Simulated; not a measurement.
A structure relaxed at r2SCAN-D4/def2-SVP, charge 0, singlet:

```tsv
atom	x (Å)	y (Å)	z (Å)
Hf1	-0.672	0.959	1.557
C2	-2.279	1.995	2.663
C3	1.161	1.138	2.781
C4	-1.251	-1.174	1.476
S5	-0.435	1.845	-0.713
Hf6	0.473	-0.107	-1.881
C7	1.881	-1.196	-0.568
C8	1.624	0.495	-3.667
C9	-1.072	-1.526	-2.581
H10	-2.419	1.535	3.662
H11	-2.048	3.065	2.827
H12	-3.252	1.946	2.139
H13	2.053	1.445	2.205
H14	1.007	1.900	3.572
H15	1.409	0.188	3.294
H16	-2.331	-1.270	1.706
H17	-1.086	-1.681	0.506
H18	-0.701	-1.759	2.239
H19	1.848	-0.911	0.501
H20	2.919	-1.016	-0.913
H21	1.706	-2.288	-0.614
H22	2.486	1.141	-3.417
H23	2.023	-0.399	-4.188
H24	1.001	1.046	-4.396
H25	-1.177	-1.444	-3.682
H26	-2.072	-1.350	-2.146
H27	-0.797	-2.577	-2.362
```

Give its formula, name or SMILES.

[(Me)3Hf]2S (C₆H₁₈Hf₂S).

Summarise the bond lengths by kind (pairs closer than 1.2 times the sum of covalent radii, bridged metal pairs left out).

6 × C–Hf 2.21 Å; 2 × Hf–S 2.45 Å; 18 × C–H 1.11 Å.

In the def2 sets Hf takes a core potential; there is no spin–orbit coupling.

Time and hardware: the r2SCAN-D4/def2-SVP relaxation behind this (27 atoms in its input) took 50 s of wall time on 4 threads of Arm Neoverse V2. The command was `dft run in.yaml --threads 4 --pin off --events-out ev --progress --plain --max-ram 6963MiB`. The host was shared with other jobs. The program was a development build.
